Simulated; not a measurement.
Species: H8N2Si2, SMILES `N[SiH2]N[SiH3]` (charge 0, multiplicity 1).

**Question.** Give a relaxed geometry from PBE0-D4/def2-TZVP.

**Answer.** One answer among several that fit: the end point of this relaxation, one of several conformers (outside a Z-matrix the atoms follow the SMILES, hydrogens last).
Z-matrix (Å, degrees):
```
N
H 1 1.0114
Si 1 1.7214 2 114.87
N 3 1.7115 1 110.04 2 -51.14
H 4 1.0061 3 120.28 1 145.93
H 4 1.0065 5 111.87 3 -153.67
Si 1 1.7248 2 115.74 3 175.79
H 7 1.4840 1 108.23 2 163.10
H 7 1.4886 8 109.97 1 119.88
H 3 1.4887 4 103.87 5 23.36
H 3 1.4893 10 108.92 4 124.67
H 7 1.4901 8 108.26 9 116.75
```
